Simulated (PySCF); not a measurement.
A species of formula C5H9BO3 has this rotational fingerprint, computed with PySCF 2.14.0, PBE0-D3(BJ)/def2-SVP geometry optimisation, gas phase:

- Rotational constants: A = 2600, B = 1263, C = 1247 MHz
- Dipole components: |μa| = 1.14 D, |μb| = 3.08 D, |μc| = 0.35 D
- Inertial defect: -189.45 u·Å²
- κ: -0.98

Task: Which structure is it? (One computed conformer of each.)
A. `[CH3:1][CH2:2][O:3][C:4]1=[CH:5][O:6][BH2-:7][O+:8]=[CH:9]1` with C1–C2–O3–C4 178°, C2–O3–C4–C5 164°, C4–C5–O6–B7 -14°, C5–O6–B7–O8 43°, O6–B7–O8–C9 -45°, O3–C4–C9–O8 -178°
B. `[CH3:1][C:2](=[O:3])[C@@H:4]1[CH2:5][CH2:6][O:7][BH:8][O:9]1` with C1–C2–C4–C5 148°, C2–C4–C5–C6 -76°, C4–C5–C6–O7 -51°, C5–C6–O7–B8 27°, C6–O7–B8–O9 1°
C. `[CH3:1][O:2][CH2:3][C:4]1=[O+:5][BH2-:6][O:7][CH:8]=[CH:9]1` with C1–O2–C3–C4 -176°, O2–C3–C4–O5 -172°, C4–O5–B6–O7 -40°, O5–B6–O7–C8 39°, B6–O7–C8–C9 -14°, C3–C4–C9–C8 -164°
D. `[CH3:1][O:2][CH2:3][B@@H-:4]1[O:5][CH:6]=[CH:7][CH:8]=[O+:9]1` with C1–O2–C3–B4 -178°, O2–C3–B4–O5 58°, C3–B4–O5–C6 -92°, B4–O5–C6–C7 -12°, C6–C7–C8–O9 5°, C3–B4–O9–C8 92°

Result: D. It is COC[B@@H-]1OC=CC=[O+]1. The candidates at the same level (rigid rotor, commonest isotopes):

| SMILES | A (MHz) | B (MHz) | C (MHz) | μa (D) | μb (D) | μc (D) | Δ (u·Å²) | point group | rotor |
| --- | --- | --- | --- | --- | --- | --- | --- | --- | --- |
| CC(=O)[C@@H]1CCOBO1 | 2699 | 1443 | 1161 | 0.33 | 0.22 | 0.79 | -102.40 | C1 | asymmetric top |
| COCC1=[O+][BH2-]OC=C1 | 4672 | 898.0 | 771.8 | 4.70 | 2.00 | 0.41 | -16.13 | C1 | near-prolate asymmetric top |
| COC[B@@H-]1OC=CC=[O+]1 | 2600 | 1263 | 1247 | 1.14 | 3.08 | 0.35 | -189.45 | – | – |
| CCOC1=CO[BH2-][O+]=C1 | 4558 | 910.9 | 782.4 | 5.24 | 0.18 | 1.22 | -19.74 | C1 | near-prolate asymmetric top |

`COCC1=[O+][BH2-]OC=C1` has A 80 % too high; `CC(=O)[C@@H]1CCOBO1` has B 14 % too high; `CCOC1=CO[BH2-][O+]=C1` has A 75 % too high. No structure here is proved a minimum.

Cost: 4 timed runs behind this (PBE0-D3(BJ)/def2-SVP geometry optimisation; inputs of 18 atoms) took 2.5 to 10 min of wall time each, on one thread of Arm Neoverse N1 or Intel Xeon at 2.5 GHz. The hosts were shared with other jobs, which can slow a run.
